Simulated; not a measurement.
Born–Oppenheimer molecular dynamics of BH$_{6}$O$_{3}$P (11 atoms, charge 0, multiplicity 1). It starts from a rough guess of a transition structure, not a stationary point.

These are results of UKS PBE0/6-31G, not measurements.

* ensemble: NVE (velocity Verlet)
* time step: 0.5 fs
* steps asked: 150
* starting velocities drawn for: 100 K
* seed: 143029

Frames 2.5 fs apart, positions in Å.

Velocities at 45.0 fs (Å/ps):

```
B 5.21 7.10 -6.75
O -0.78 -0.13 -13.02
O 2.29 -3.01 -2.43
O -1.26 2.30 5.49
H 32.20 34.85 11.60
P -3.41 -2.35 4.81
H -9.95 -6.56 28.79
H 27.28 -5.76 24.74
H 2.59 -0.51 10.80
H -13.36 12.16 9.76
H 6.29 -24.69 -3.27
```

```xyz
11
Properties=species:S:1:pos:R:3 time_fs=45.0 energy_less_start_eV=-0.520 T=544
B -0.191 0.064 -0.175
O 0.998 0.975 -0.975
O -0.057 -1.048 -1.093
O -1.454 0.727 -0.272
H 1.497 1.604 -0.613
P 0.342 -0.102 1.672
H 1.177 0.675 -1.798
H -0.354 -1.904 -0.812
H -1.818 0.930 -1.128
H -0.880 0.141 2.264
H 0.455 -1.512 1.761
11
Properties=species:S:1:pos:R:3 time_fs=47.5 energy_less_start_eV=-0.739 T=729
B -0.182 0.080 -0.195
O 0.992 0.976 -1.000
O -0.050 -1.054 -1.099
O -1.456 0.734 -0.256
H 1.607 1.727 -0.562
P 0.335 -0.108 1.685
H 1.190 0.601 -1.867
H -0.292 -1.932 -0.745
H -1.819 0.928 -1.130
H -0.938 0.166 2.301
H 0.464 -1.576 1.758
11
Properties=species:S:1:pos:R:3 time_fs=50.0 energy_less_start_eV=-0.409 T=452
B -0.179 0.092 -0.218
O 0.989 0.986 -1.017
O -0.042 -1.062 -1.106
O -1.455 0.743 -0.238
H 1.621 1.723 -0.590
P 0.330 -0.113 1.698
H 1.233 0.514 -1.974
H -0.228 -1.935 -0.687
H -1.822 0.916 -1.148
H -0.995 0.165 2.336
H 0.452 -1.607 1.763
11
Properties=species:S:1:pos:R:3 time_fs=52.5 energy_less_start_eV=-0.708 T=703
B -0.183 0.098 -0.241
O 0.993 0.998 -1.040
O -0.033 -1.071 -1.112
O -1.454 0.754 -0.224
H 1.547 1.599 -0.692
P 0.324 -0.119 1.712
H 1.246 0.516 -1.889
H -0.159 -1.899 -0.652
H -1.810 0.890 -1.124
H -1.005 0.130 2.342
H 0.417 -1.586 1.774
11
Properties=species:S:1:pos:R:3 time_fs=55.0 energy_less_start_eV=-0.628 T=638
B -0.191 0.099 -0.260
O 0.986 1.000 -1.072
O -0.023 -1.077 -1.118
O -1.450 0.767 -0.213
H 1.613 1.626 -0.702
P 0.319 -0.124 1.726
H 1.261 0.530 -1.755
H -0.096 -1.891 -0.614
H -1.810 0.861 -1.096
H -0.971 0.067 2.318
H 0.365 -1.540 1.790
11
Properties=species:S:1:pos:R:3 time_fs=57.5 energy_less_start_eV=-0.540 T=562
B -0.201 0.094 -0.270
O 0.972 1.009 -1.092
O -0.013 -1.079 -1.124
O -1.443 0.781 -0.203
H 1.701 1.691 -0.675
P 0.315 -0.128 1.739
H 1.365 0.395 -1.832
H -0.038 -1.906 -0.582
H -1.848 0.843 -1.102
H -0.946 -0.001 2.288
H 0.311 -1.528 1.809
11
Properties=species:S:1:pos:R:3 time_fs=60.0 energy_less_start_eV=-0.534 T=556
B -0.213 0.085 -0.271
O 0.968 1.023 -1.112
O -0.004 -1.081 -1.127
O -1.434 0.794 -0.198
H 1.645 1.627 -0.711
P 0.314 -0.130 1.750
H 1.431 0.308 -1.841
H 0.018 -1.891 -0.590
H -1.893 0.833 -1.084
H -0.986 -0.054 2.277
H 0.268 -1.573 1.828
11
Properties=species:S:1:pos:R:3 time_fs=62.5 energy_less_start_eV=-0.698 T=695
B -0.224 0.073 -0.264
O 0.971 1.029 -1.142
O 0.005 -1.082 -1.129
O -1.426 0.808 -0.200
H 1.565 1.554 -0.737
P 0.314 -0.132 1.759
H 1.393 0.356 -1.695
H 0.071 -1.882 -0.618
H -1.929 0.829 -1.022
H -1.068 -0.086 2.276
H 0.243 -1.631 1.840
11
Properties=species:S:1:pos:R:3 time_fs=65.0 energy_less_start_eV=-0.569 T=586
B -0.236 0.058 -0.250
O 0.964 1.030 -1.175
O 0.013 -1.079 -1.131
O -1.415 0.821 -0.203
H 1.614 1.623 -0.652
P 0.314 -0.135 1.768
H 1.370 0.349 -1.584
H 0.123 -1.917 -0.638
H -1.982 0.835 -0.980
H -1.121 -0.098 2.259
H 0.241 -1.652 1.840
11
Properties=species:S:1:pos:R:3 time_fs=67.5 energy_less_start_eV=-0.506 T=534
B -0.249 0.041 -0.231
O 0.955 1.044 -1.196
O 0.020 -1.076 -1.130
O -1.404 0.833 -0.208
H 1.599 1.649 -0.613
P 0.311 -0.141 1.776
H 1.458 0.166 -1.606
H 0.166 -1.940 -0.678
H -2.042 0.845 -0.964
H -1.110 -0.093 2.219
H 0.261 -1.621 1.829
11
Properties=species:S:1:pos:R:3 time_fs=70.0 energy_less_start_eV=-0.455 T=489
B -0.262 0.025 -0.210
O 0.956 1.056 -1.214
O 0.027 -1.073 -1.127
O -1.395 0.844 -0.215
H 1.495 1.585 -0.661
P 0.306 -0.147 1.783
H 1.470 0.120 -1.573
H 0.196 -1.931 -0.740
H -2.060 0.853 -0.928
H -1.056 -0.073 2.172
H 0.301 -1.569 1.814
11
Properties=species:S:1:pos:R:3 time_fs=72.5 energy_less_start_eV=-0.638 T=637
B -0.274 0.009 -0.188
O 0.959 1.052 -1.237
O 0.032 -1.069 -1.123
O -1.387 0.853 -0.224
H 1.461 1.586 -0.653
P 0.302 -0.152 1.788
H 1.379 0.260 -1.477
H 0.221 -1.948 -0.788
H -2.050 0.858 -0.898
H -1.026 -0.042 2.143
H 0.354 -1.554 1.800
```

Of the whole run (75 fs, mean temperature of the second half 592 K): The conserved energy stayed within 1.3 meV per atom of its start (net change -0.89 meV per atom), so the integration is sound. The system heated up, since it started high on the potential surface and ran downhill. A run of 0.075 ps of so small a system gives no equilibrium averages. The orbitals stay closed-shell, which can raise the energy where a bond breaks towards radicals; this wasn't checked here. Limits of this set-up: no polarisation functions.

Run time: 12 min on 1 thread of Arm Neoverse V1, with other jobs on the host, peak memory 0.18 GiB.
